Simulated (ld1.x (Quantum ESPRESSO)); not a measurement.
**Pseudopotential generation for radium (Ra): TM, PBE, scalar-relativistic.**

The input file (ld1.x (Quantum ESPRESSO) 7.5):

```
&input
   title='Ra', zed=88., rel=1, dft='PBE', iswitch=3,
   config='[Rn] 6d0 7s2 7p0',
   nld=3, rlderiv=3.80, eminld=-5.0, emaxld=5.0, deld=0.02
 /
 &inputp
   pseudotype=2, tm=.true., lloc=0,
   nlcc=.false.,
   file_pseudopw='Ra.UPF', file_wfcaegen='ae.wfc', file_wfcncgen='nc.wfc', file_beta='beta', file_chi='chi'
 /
3
6P  2  1   6.00   0.00  2.95  2.95  0.0
6D  3  2   0.00   0.00  3.50  3.50  0.0
6S  1  0   2.00   0.00  1.85  1.85  0.0
 &test
   configts(1)='6s2 6p6 6d0 7s2 7p0'
 /
```

Command:

```bash
ld1.x < Ra.in > Ra.out
```

Output (shortened: banner, matrices, multipoles, cross overlaps and the repeated all-electron block are left out):

```
[... start of the log left out ...]
     s(6D/6D) =  1.000000  <r> =   4.3018  <r2> =   22.5470  r(max) =   3.0349
     s(7S/7S) =  1.000000  <r> =   4.7377  <r2> =   25.3693  r(max) =   4.0966
     s(7P/7P) =  1.000000  <r> =   6.9204  <r2> =   54.6808  r(max) =   5.7412

     ------------------------ End of All-electron run ------------------------

     --------------------- Generating NC pseudopotential ---------------------

      Generating local pot.: lloc=0, matching radius rcloc =   1.8500

      Wfc   6P  rcut= 2.923  Using Troullier-Martins method

      Wfc   6D  rcut= 3.482  Using Troullier-Martins method

       Warning: n=2, l=0 expected 1 nodes, found 0
       Setting wfc to zero for this iteration
       (This warning will only be printed once per wavefunction)

     ------------------- End of pseudopotential generation -------------------

     Computing logarithmic derivative in   3.77701

       Warning: n=2, l=1 expected 0 nodes, found 1
       Setting wfc to zero for this iteration
       (This warning will only be printed once per wavefunction)

       Warning: n=1, l=0 expected 0 nodes, found 1
       Setting wfc to zero for this iteration
       (This warning will only be printed once per wavefunction)

 %%%%%%%%%%%%%%%%%%%%%%%%%%%%%%%%%%%%%%%%%%%%%%%%%%%%%%%%%%%%%%%%%%%%%%%%%%%%%%
     Error in routine run_pseudo (1):
     Errors in PS-KS equation
 %%%%%%%%%%%%%%%%%%%%%%%%%%%%%%%%%%%%%%%%%%%%%%%%%%%%%%%%%%%%%%%%%%%%%%%%%%%%%%

     stopping ...
```

The run stopped because the pseudo-atom solver did not find the valence states with the expected number of nodes, which is the usual sign of a ghost state.

The run took about 1.4 s on one core of a shared server CPU.
